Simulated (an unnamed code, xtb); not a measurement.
Relative energy of two structures of C3HFNa+

We compare I, a singlet given by its coordinates, with II, a singlet given by its coordinates. Both are isolated ions in the gas phase, relaxed with r2SCAN-D4/def2-SVP.

I (Å):

```xyz
6

C    -0.7157   -0.3699    1.6740
C     0.5412   -0.6381    1.1491
C     0.0509    0.6779    1.3691
F    -1.8178   -0.8402    2.1254
Na    2.2830   -2.1552    0.4064
H     0.2719    1.7452    1.2908
```

Close contacts (Å): C1–C2 1.39, C1–C3 1.33, C1–F4 1.28, C2–C3 1.42, C2–Na5 2.43, C3–H6 1.09.

II (Å):

```json
{"atom": "C", "x (Å)": "-0.5399", "y (Å)": "0.4275", "z (Å)": "1.6501"}
{"atom": "C", "x (Å)": "0.3183", "y (Å)": "0.0422", "z (Å)": "-0.7879"}
{"atom": "C", "x (Å)": "-0.0642", "y (Å)": "0.2240", "z (Å)": "0.4026"}
{"atom": "F", "x (Å)": "0.2268", "y (Å)": "0.3939", "z (Å)": "2.6854"}
{"atom": "Na", "x (Å)": "1.1268", "y (Å)": "-0.3154", "z (Å)": "-3.0285"}
{"atom": "H", "x (Å)": "-1.5943", "y (Å)": "0.6346", "z (Å)": "1.8903"}
```

Close contacts (Å): C1–C3 1.35, C1–F4 1.29, C2–C3 1.26, C2–Na5 2.41, C1–H6 1.10.

Runs give these differences E(II) − E(I): GFN2-xTB +7.3 kcal/mol; HF/STO-3G +20.2 kcal/mol (at GFN2-xTB geometries); r2SCAN-D4/def2-SVP//GFN2-xTB +11.8 kcal/mol.

Estimate E(II) − E(I) at the level CCSD(T)/def2-TZVP.

Calculated at CCSD(T)/def2-TZVP: E(II) − E(I) = +9.3 kcal/mol, so structure I lies lower.

The same difference at several levels:

```csv
level,geometry,E(II) − E(I) (kcal/mol),departure from the last row (kcal/mol),"job, with rough time for the two"
GFN2-xTB,GFN2-xTB,+7.3,−2.0,optimisation
HF/STO-3G,GFN2-xTB,+20.2,+10.9,"single point, 0.3 s"
r2SCAN-D4/def2-SVP//GFN2-xTB,GFN2-xTB,+11.8,+2.5,"single point, 2.5 s"
r2SCAN-D4/def2-SVP,r2SCAN-D4/def2-SVP,+12.2,+2.8,"optimisation, 23 s"
HF/def2-TZVP,r2SCAN-D4/def2-SVP,+16.2,+6.9,part of the CCSD(T) run
MP2/def2-TZVP,r2SCAN-D4/def2-SVP,+12.7,+3.4,part of the CCSD(T) run
CCSD(T)/def2-TZVP,r2SCAN-D4/def2-SVP,+9.3,,"single point, 93 s"
```

The levels shown agree on the order. The largest departure from CCSD(T)/def2-TZVP is that of HF/STO-3G, 10.9 kcal/mol.

With harmonic frequencies from r2SCAN-D4/def2-SVP (ideal gas, rigid rotor, one conformer each, 298.15 K, 1 atm): the zero-point term adds −0.5 kcal/mol; ΔH is +9.2 and ΔG +8.3 kcal/mol.

The correlated steps freeze 5 core orbitals; the last core shell of Na is correlated, in a basis made for valence electrons. Run with the unnamed code, xtb 6.7.1; the last row on 2 threads of Arm Neoverse V1 on a shared host.
